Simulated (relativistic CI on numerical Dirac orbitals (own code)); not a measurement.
Computed by Dirac-Coulomb-Breit CI, orbitals from a KLI potential per configuration, model QED (radiative potential, 1s self-energy scaled to tabulated hydrogen-like ionisation energies), unscaled Slater integrals (own radial code, finite nucleus).

The strongest absorption lines from the ground level of an ion, among the configurations computed and to levels below about 548 eV (vacuum wavelength in nm, gf): 2.2631 (0.08), 2.2725 (0.086), 2.2730 (0.21), 2.2805 (0.079), 2.2826 (0.04), 2.2937 (0.047), 2.3023 (0.063), 3.1816 (2.6).

Question: Which ion is it?
A. Es40+
B. Cm39+
C. Th31+
D. Cm37+

Answer: D. Cm37+ has 59 electrons and the ground level 4s2 4p6 4d10 4f13 2F°_7/2; the strongest line goes to 4s2 4p6 4d9 4f14 2D_5/2. The pattern of lines fixes the number of electrons, and along that sequence the line energies rise steadily with the charge (about as its square where n changes within one kind of shell, about linearly where n is kept but much faster in heavy ions where fine structure, which grows about as Z⁴, sets the gap, and irregularly where shells cross), which fixes Z. Configurations outside the model, such as inner-shell arrays, can give stronger lines. At this charge energies of transitions that change n are usually good to better than 1 %, and those within a shell (Δn = 0) to a few per cent.

LS names give the leading component of a level, which can be under half, so a name can repeat, a term be missing and a line seem to break the LS rules.

Cost: the run behind this took 1.4 s on one thread (processor not recorded).
